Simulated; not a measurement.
Program: an electronic-structure code.

input.yaml

```yaml
crystal:
  periodic: [false, false, false]
  atoms:
    - { symbol: O, position_ang: [-1.86971, 0.446536, 0.425003] }
    - { symbol: In, position_ang: [-1.115583, -0.310384, 2.214775] }
    - { symbol: C, position_ang: [0.780363, -0.021911, -0.794949] }
    - { symbol: O, position_ang: [0.832166, -0.667281, 0.443043] }
    - { symbol: F, position_ang: [1.665934, 1.029508, -0.814398] }
    - { symbol: H, position_ang: [-2.729723, 0.887919, 0.418349] }
    - { symbol: H, position_ang: [-0.252171, 0.348963, -0.884204] }
    - { symbol: H, position_ang: [1.066874, -0.709968, -1.611891] }
    - { symbol: H, position_ang: [1.71035, -1.049783, 0.587172] }
magnetization:
  spin_polarized: true
  initial_magnetization: 1
basis:
  gaussian: { orbitals: def2-SVP }
hamiltonian:
  xc: b3lyp
neb:
  order_check: false
  images: 8
  f_tol: 0.03
  max_iterations: 8
  climbing: false
  final_atoms:
    - { symbol: O, position_ang: [-1.52727321, 0.62407245, 0.90091027] }
    - { symbol: In, position_ang: [-1.41686992, 0.46226688, -1.59182122] }
    - { symbol: C, position_ang: [0.76314342, -0.20156569, -0.85139824] }
    - { symbol: O, position_ang: [0.70272909, -0.65376669, 0.48514442] }
    - { symbol: F, position_ang: [1.46240369, 1.02751234, -0.84977807] }
    - { symbol: H, position_ang: [-0.67726015, 0.14259973, 1.071683] }
    - { symbol: H, position_ang: [-2.21470807, 0.15461698, 1.39216457] }
    - { symbol: H, position_ang: [1.39967403, -0.89233646, -1.43916437] }
    - { symbol: H, position_ang: [1.59666111, -0.70980053, 0.86515965] }
  initial_path:
    images:
      - { positions_ang: [[-1.86971, 0.446536, 0.425003], [-1.115583, -0.310384, 2.214775], [0.780363, -0.021911, -0.794949], [0.832166, -0.667281, 0.443043], [1.665934, 1.029508, -0.814398], [-2.729723, 0.887919, 0.418349], [-0.252171, 0.348963, -0.884204], [1.066874, -0.709968, -1.611891], [1.71035, -1.049783, 0.587172]] }
      - { positions_ang: [[-1.9350472, 0.42556262, 0.3411899], [-0.95853433, 0.01099085, 2.07245352], [0.81192075, 0.01391306, -0.71717731], [0.86584905, -0.7334917, 0.43879701], [1.79830985, 0.92730347, -0.76341474], [-2.60911163, 0.57145422, 0.26949241], [-0.48031811, 0.50058707, -0.54215402], [0.95470705, -0.57253661, -1.57017266], [1.64072458, -1.19018398, 0.45388588]] }
      - { positions_ang: [[-2.00038441, 0.40458925, 0.2573768], [-0.80148566, 0.3323657, 1.93013204], [0.84347849, 0.04973712, -0.63940562], [0.8995321, -0.7997024, 0.43455102], [1.93068569, 0.82509893, -0.71243148], [-2.48850025, 0.25498945, 0.12063583], [-0.70846522, 0.65221113, -0.20010403], [0.84254011, -0.43510522, -1.52845432], [1.57109915, -1.33058497, 0.32059976]] }
      - { positions_ang: [[-2.06572161, 0.38361587, 0.1735637], [-0.64443699, 0.65374055, 1.78781056], [0.87503624, 0.08556119, -0.56163393], [0.93321515, -0.8659131, 0.43030504], [2.06306154, 0.7228944, -0.66144822], [-2.36788888, -0.06147533, -0.02822076], [-0.93661233, 0.8038352, 0.14194595], [0.73037316, -0.29767383, -1.48673598], [1.50147373, -1.47098595, 0.18731365]] }
      - { positions_ang: [[-2.13105882, 0.36264249, 0.0897506], [-0.48738833, 0.9751154, 1.64548908], [0.90659398, 0.12138525, -0.48386224], [0.9668982, -0.9321238, 0.42605905], [2.19543739, 0.62068986, -0.61046497], [-2.2472775, -0.37794011, -0.17707734], [-1.16475944, 0.95545927, 0.48399594], [0.61820621, -0.16024244, -1.44501764], [1.4318483, -1.61138693, 0.05402753]] }
      - { positions_ang: [[-2.09301028, 0.38236876, 0.14262918], [-0.52086465, 1.0609655, 1.22253395], [0.90468069, 0.10142362, -0.49013438], [0.95251632, -0.93062221, 0.43073698], [2.17282291, 0.62046812, -0.61439609], [-2.01922607, -0.46075336, -0.10448468], [-1.38281912, 0.93386526, 0.73692578], [0.65518399, -0.1805056, -1.4258258], [1.4192162, -1.5736111, 0.08491505]] }
      - { positions_ang: [[-1.95157602, 0.44279468, 0.33219945], [-0.74486597, 0.91129085, 0.51894516], [0.86929638, 0.02567629, -0.58045035], [0.89006951, -0.86140833, 0.44433884], [1.9952181, 0.72222918, -0.67324158], [-1.68373459, -0.30991509, 0.18955724], [-1.59079136, 0.73905319, 0.90073548], [0.8413065, -0.35846331, -1.42916044], [1.46357743, -1.35765846, 0.2799762]] }
      - { positions_ang: [[-1.81014175, 0.5032206, 0.52176973], [-0.96886728, 0.76161619, -0.18464364], [0.83391206, -0.05007104, -0.67076631], [0.82762271, -0.79219445, 0.4579407], [1.8176133, 0.82399023, -0.73208708], [-1.34824311, -0.15907682, 0.48359916], [-1.7987636, 0.54424112, 1.06454517], [1.02742901, -0.53642103, -1.43249508], [1.50793866, -1.14170582, 0.47503735]] }
      - { positions_ang: [[-1.66870748, 0.56364652, 0.71134], [-1.1928686, 0.61194154, -0.88823243], [0.79852774, -0.12581836, -0.76108228], [0.7651759, -0.72298057, 0.47154256], [1.64000849, 0.92575129, -0.79093258], [-1.01275163, -0.00823854, 0.77764108], [-2.00673583, 0.34942905, 1.22835487], [1.21355152, -0.71437874, -1.43582973], [1.55229989, -0.92575318, 0.6700985]] }
      - { positions_ang: [[-1.52727321, 0.62407245, 0.90091027], [-1.41686992, 0.46226688, -1.59182122], [0.76314342, -0.20156569, -0.85139824], [0.70272909, -0.65376669, 0.48514442], [1.46240369, 1.02751234, -0.84977807], [-0.67726015, 0.14259973, 1.071683], [-2.21470807, 0.15461698, 1.39216457], [1.39967403, -0.89233646, -1.43916437], [1.59666111, -0.70980053, 0.86515965]] }
```

Run as:

```bash
$ dft run input.yaml --threads 2 --pin off --max-ram 3072MiB --backend cpu --events-out ev --progress --plain --runs-dir out
```

Q: Does this input run?

A: The input was rejected before any iteration.

```
Error: a molecule whose nuclei and cores have a total charge of 56 cannot have a net charge of 0 together with 1 unpaired electrons
```

Cost: the B3LYP/def2-SVP path search behind this (9 atoms in its input) lasted 0.03 s of wall time on 2 threads of Intel Xeon 6975P-C (Granite Rapids). The host was shared, and the program was a development build.
